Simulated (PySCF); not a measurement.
Ligands exchanged one at a time, In SiH3-N(CH3)2. All species are isolated molecules in the gas phase. One relaxed conformer stands for each flexible species; it need not be the lowest. Strings in code marks are SMILES.

Calculation: M06-2X/def2-TZVP // B3LYP-D3(BJ)/def2-SVP run with PySCF 2.14.0. Delta-SCF ions had no search for a lower state. Excitations are Tamm–Dancoff values on a coarser integration grid. The basis has no diffuse functions, so Rydberg states are missing or too high.

```tsv
species	brightest of the four lowest singlets (TDA) (eV)	LUMO (eV)	vertical ionisation energy (Delta-SCF) (eV)	S1 oscillator strength
0 of 3 SiH3 replaced by N(CH3)2 (`[SiH3][In]([SiH3])[SiH3]`)	?	-1.95	8.65	0.000
1 of 3 SiH3 replaced by N(CH3)2	?	?	7.64	0.140
2 of 3 SiH3 replaced by N(CH3)2	4.08	-0.61	7.39	0.124
3 of 3 SiH3 replaced by N(CH3)2 (`C[N](C)[In]([N](C)C)[N](C)C`)	?	-0.36	7.56	0.034
```

Task: Some entries are withheld; supply them.

Result: 
- 0 of 3 SiH3 replaced by N(CH3)2 (`[SiH3][In]([SiH3])[SiH3]`), brightest of the four lowest singlets (TDA) (eV): 5.78
- 1 of 3 SiH3 replaced by N(CH3)2, brightest of the four lowest singlets (TDA) (eV): 4.02
- 1 of 3 SiH3 replaced by N(CH3)2, LUMO (eV): -1.22
- 3 of 3 SiH3 replaced by N(CH3)2 (`C[N](C)[In]([N](C)C)[N](C)C`), brightest of the four lowest singlets (TDA) (eV): 4.75
